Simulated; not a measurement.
Values are calculated unless marked as measured or tabulated.
All-electron atom: the praseodymium ion Pr4+ in [Kr] 4d10 4f1 5s2 5p5.5 5f0.5 (fractional occupations, a model configuration). Code: a radial shooting solver on a logarithmic mesh with Libxc functionals. Model: scalar-relativistic Kohn-Sham, RPBE, spin-polarised, spherical densities, point nucleus; open shells are filled with parallel spins first (spin-orbit coupling, left out, can overturn this in heavy ions).

Unscreened Slater integrals over Kohn-Sham orbitals (hartree). They are taken over the spin-up orbitals. Empty in this configuration: 5d.

| integral | value |
|---|---|
| F0(5f,5f) | 0.25362 |
| F2(5f,5f) | 0.13333 |
| F4(5f,5f) | 0.089052 |
| F6(5f,5f) | 0.065991 |
| F0(5f,4f) | 0.33725 |
| F2(5f,4f) | 0.059149 |
| F4(5f,4f) | 0.025827 |
| F6(5f,4f) | 0.016295 |
| G0(5f,4f) | 0.022734 |
| G2(5f,4f) | 0.023900 |
| G4(5f,4f) | 0.017517 |
| G6(5f,4f) | 0.013305 |
| F0(5f,5p) | 0.31664 |
| F2(5f,5p) | 0.096908 |
| G2(5f,5p) | 0.041037 |
| G4(5f,5p) | 0.029009 |
| F0(5f,5s) | 0.32089 |
| G3(5f,5s) | 0.020847 |
| F0(5f,5d) | 0.30476 |
| F2(5f,5d) | 0.12258 |
| F4(5f,5d) | 0.071532 |
| G1(5f,5d) | 0.11206 |
| G3(5f,5d) | 0.070097 |
| G5(5f,5d) | 0.050338 |
| F0(4f,4f) | 0.99612 |
| F2(4f,4f) | 0.47846 |
| F4(4f,4f) | 0.30113 |
| F6(4f,4f) | 0.21689 |
| F0(4f,5p) | 0.66816 |
| F2(4f,5p) | 0.24583 |
| G2(4f,5p) | 0.12716 |
| G4(4f,5p) | 0.10013 |
| F0(4f,5s) | 0.72990 |
| G3(4f,5s) | 0.14419 |
| F0(4f,5d) | 0.54736 |
| F2(4f,5d) | 0.16381 |
| F4(4f,5d) | 0.084872 |
| G1(4f,5d) | 0.075677 |
| G3(4f,5d) | 0.065001 |
| G5(4f,5d) | 0.050628 |
| F0(5p,5p) | 0.56454 |
| F2(5p,5p) | 0.30765 |
| F0(5p,5s) | 0.59506 |
| G1(5p,5s) | 0.40374 |
| F0(5p,5d) | 0.48956 |
| F2(5p,5d) | 0.25026 |
| G1(5p,5d) | 0.29929 |
| G3(5p,5d) | 0.18821 |
| F0(5s,5s) | 0.63315 |
| F0(5s,5d) | 0.50694 |
| G2(5s,5d) | 0.20161 |
| F0(5d,5d) | 0.44156 |
| F2(5d,5d) | 0.23673 |
| F4(5d,5d) | 0.16015 |

Derived for the open shells (J is the average intra-shell exchange parameter used in DFT+U). 4f: F4/F2 = 0.629, F6/F2 = 0.453, J = (286 F2 + 195 F4 + 250 F6)/6435 = 0.03882 hartree. 5p: J = F2/5 = 0.06153 hartree. 5f: F4/F2 = 0.668, F6/F2 = 0.495, J = (286 F2 + 195 F4 + 250 F6)/6435 = 0.01119 hartree.

The calculation behind this took 0.38 s of wall time on one thread of Arm Neoverse N1. The host was shared, so the time is rough.
